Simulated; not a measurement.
Results of a calculation; reference values are marked as such.
Question: These are the eigenvalues of the occupied orbitals of an atom or ion with whole-number occupations (Ry). Level of theory: Dirac Kohn-Sham, BLYP, spin-unpolarised, spherical densities, finite nucleus; Fermi nuclear charge, rms radius of each element as measured or else 0.836 A^(1/3) + 0.57 fm (a radial shooting solver on a logarithmic mesh with Libxc functionals).

1s1/2: -7865.319
2s1/2: -1465.198
2p1/2: -1413.209
2p3/2: -1174.277
3s1/2: -378.5230
3p1/2: -354.6450
3p3/2: -300.0706
3d3/2: -261.3462
3d5/2: -250.0804
4s1/2: -107.0758
4p1/2: -96.37640
4p3/2: -82.35536
4d3/2: -65.05387
4d5/2: -62.44737
4f5/2: -39.76808
4f7/2: -39.10746
5s1/2: -35.92777
5p1/2: -31.79846
5p3/2: -28.42281
5d3/2: -22.17706
5d5/2: -21.63212

Which element is it, and in what charge state? The configuration may be excited.

Answer: Z = 89, actinium, charge +14: Ac14+ in [Kr] 4d10 4f14 5s2 5p(1/2: 2, 3/2: 3) 5d(3/2: 4, 5/2: 4). The list shows which subshells hold electrons but not how many an open one holds; the 1s level, -3932.7 hartree, gives Z - s = 88.7 by -(Z - s)^2/2, which with screening and relativity narrows Z to a few neighbours, and the depths of the outer levels then fix element, charge and occupations together.

The run behind this needed 0.17 s (wall time) on one thread (processor not recorded).
